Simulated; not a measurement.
Q: Method: non-relativistic Kohn-Sham, PBE, spin-polarised, spherical densities, point nucleus; open shells are filled with parallel spins first (spin-orbit coupling, left out, can overturn this in heavy ions); computed with a radial shooting solver on a logarithmic mesh with Libxc functionals. Response by self-consistent Sternheimer equations with the Hartree and adiabatic LDA kernel. For heavy and open-shell atoms this level of theory can miss by tens of per cent. Estimate the static dipole polarisabilities of Sr ([Kr] 5s2) and Cl ([Ne] 3s2 3p5) and the C6 coefficients of the three pairs.

A: alpha = 198.3 and 15.80 bohr^3; C6 = 3187 (Sr-Sr), 440.5 (Sr-Cl), 99.93 (Cl-Cl) hartree bohr^6.

Time and hardware: of two timed runs behind this, the shorter took 0.55 s of wall time and the longer 1.1 s, on one thread (processor not recorded).
